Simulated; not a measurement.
Correlation energies from several functionals, in hartree. Species: In2+ [Kr] 4d10 5s1; N [He] 2s2 2p3; Sb [Kr] 4d10 5s2 5p3; Cn [Rn] 5f14 6d10 7s2. Method: non-relativistic Kohn-Sham, exchange-only B88, spin-polarised, spherical densities, point nucleus; computed with a radial shooting solver on a logarithmic mesh with Libxc functionals. Every spin shell is full or empty, so the densities are truly spherical. Functionals are evaluated on that one density, not self-consistently.

| functional | In2+ | N | Sb | Cn |
|---|---|---|---|---|
| PW92 | -4.5648 | -0.42560 | -4.8313 | -12.202 |
| VWN5 | -4.5851 | -0.42801 | -4.8528 | -12.248 |
| PBEsol | -2.8715 | -0.21375 | -3.0559 | -8.2393 |
| LYP | -2.4146 | -0.19205 | -2.5527 | -6.2560 |
| P86 | -2.8724 | -0.19497 | -3.0629 | -8.2915 |
| AM05 | -4.2536 | -0.37924 | -4.5032 | -11.578 |
| TPSS | -2.5393 | -0.18254 | -2.7000 | -7.4124 |
| revTPSS | -2.5680 | -0.19086 | -2.7335 | -7.4645 |
| B95 | -3.0976 | -0.18990 | -3.2810 | -9.2830 |
| Tao-Mo | -2.4528 | -0.15134 | -2.6064 | -7.2887 |

Time and hardware: 4 timed runs behind this took 0.14 to 0.53 s of wall time each, on one thread (processor not recorded).
